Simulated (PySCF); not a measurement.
Lewis adducts of B(CH3)3. Isolated molecules, 0 K electronic values unless said otherwise. One relaxed conformer stands for each flexible species; it need not be the lowest. Strings in code marks are SMILES.

The charge on the central atom (meta-Löwdin) from two functionals at the same geometries (B3LYP-D3(BJ)/def2-SVP), both in PySCF: PBE-D3(BJ)/def2-TZVP and M06-2X/def2-TZVP. 

```
species                                     M06-2X/def2-TZVP (e)
------------------------------------------  --------------------
adduct with H2O ([B(CH3)3(H2O)])                            0.21
adduct with N(CH3)3 ([B(CH3)3(N(CH3)3)])                    0.08
adduct with O(CH3)2                                         0.22
adduct with CO ([B(CH3)3(CO)])                             -0.09
adduct with pyridine ([B(CH3)3(pyridine)])                  0.07
adduct with NCH                                             0.06
adduct with CH3CN ([B(CH3)3(CH3CN)])                        0.06
adduct with H2S ([B(CH3)3(H2S)])                            0.28
adduct with CH3OH ([B(CH3)3(CH3OH)])                        0.20
adduct with S(CH3)2 ([B(CH3)3(S(CH3)2)])                    0.07
```

Problem. What does PBE-D3(BJ)/def2-TZVP give for each?

Solution. 
- adduct with H2O ([B(CH3)3(H2O)]): 0.16
- adduct with N(CH3)3 ([B(CH3)3(N(CH3)3)]): 0.04
- adduct with O(CH3)2: 0.17
- adduct with CO ([B(CH3)3(CO)]): -0.11
- adduct with pyridine ([B(CH3)3(pyridine)]): 0.03
- adduct with NCH: 0.03
- adduct with CH3CN ([B(CH3)3(CH3CN)]): 0.03
- adduct with H2S ([B(CH3)3(H2S)]): 0.24
- adduct with CH3OH ([B(CH3)3(CH3OH)]): 0.15
- adduct with S(CH3)2 ([B(CH3)3(S(CH3)2)]): 0.02
Over these rows, drawn at random from the members with no instability flagged (it was tested for open shells, ions and some series alone), PBE minus M06-2X: mean -0.04 e, from -0.05 e to -0.01 e.
